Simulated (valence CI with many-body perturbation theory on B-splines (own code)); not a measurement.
# Ladder of approximations for Pa¹⁷⁺

Computed by valence CI with perturbative core correlation (CI+MBPT): six valence electrons over a frozen Dirac-Fock core [Xe] 4f14, radial functions for each j: 7 s, 7 p, 8 d, 6 f, 4 g, 1 h, with the one-electron correlation potential Σ1 (screened to all orders), the two-electron term Σ2, the three-electron term Σ3, Breit, model QED; selected single and double excitations, second order for the rest, scaled by the run's own slope (own B-spline code, finite nucleus).

No measured spectrum was set against this ion. As an estimate, terms of the open shell hold to 2 to 4 % of their energy, and close levels can change places. Not all symmetries were solved, so the list stops early. Among the levels kept, up to 660 cm⁻¹ of a level comes from second order outside the variational space, and about a tenth of that is noise between levels of different J, which matters for small intervals. Only levels of the ground parity were solved; by the run's estimate the other parity begins above the list, which can be wrong where configurations are misplaced.

Each rung adds one term. CI alone is the Dirac-Coulomb CI over the frozen core; QED comes last and gives the full result, which names the levels. Energies are above (5d3/2^4 5d5/2^2) J=4 on the same rung, in eV.

Levels are named by their leading jj configuration (3d3/2^4 stands for four electrons in 3d with j = 3/2), which in mixed levels can hold well under half, so a name can repeat and another be missing.

| Level | CI alone | Σ1 | Σ2 | Σ3 | Breit | QED | Full |
| --- | --- | --- | --- | --- | --- | --- | --- |
| (5d3/2^4 5d5/2^2) J=2 | 1.447 | +0.0007 | +0.0495 | -0.0799 | +0.0124 | -0.0004 | 1.429 |
| (5d3/2^4 5d5/2^2) J=0 | 4.356 | +0.0242 | +0.2557 | -0.1066 | +0.0060 | +0.0029 | 4.538 |
| (5d3/2^3 5d5/2^3) J=3 | 6.812 | +0.1477 | +0.1766 | +0.0181 | -0.1231 | +0.0216 | 7.053 |
| (5d3/2^3 5d5/2^3) J=4 | 7.643 | +0.1361 | +0.0731 | -0.0146 | -0.1247 | +0.0202 | 7.733 |

The middle columns are the shifts that each term adds.

**Question.** How does the ionisation energy move along the ladder, and which term matters most?

**Answer.** CI alone 392.78, + Σ1 394.66, + Σ2 396.93, + Σ3 397.04, + Breit 396.96, + QED 396.98 eV. The largest step is Σ2, 2.27 eV. NIST lists 395 ± 3 eV (theoretical).

Timing: the calculation behind this took 38 min on one thread of Intel Xeon at 2.3 GHz. The host was shared, so the time is rough.
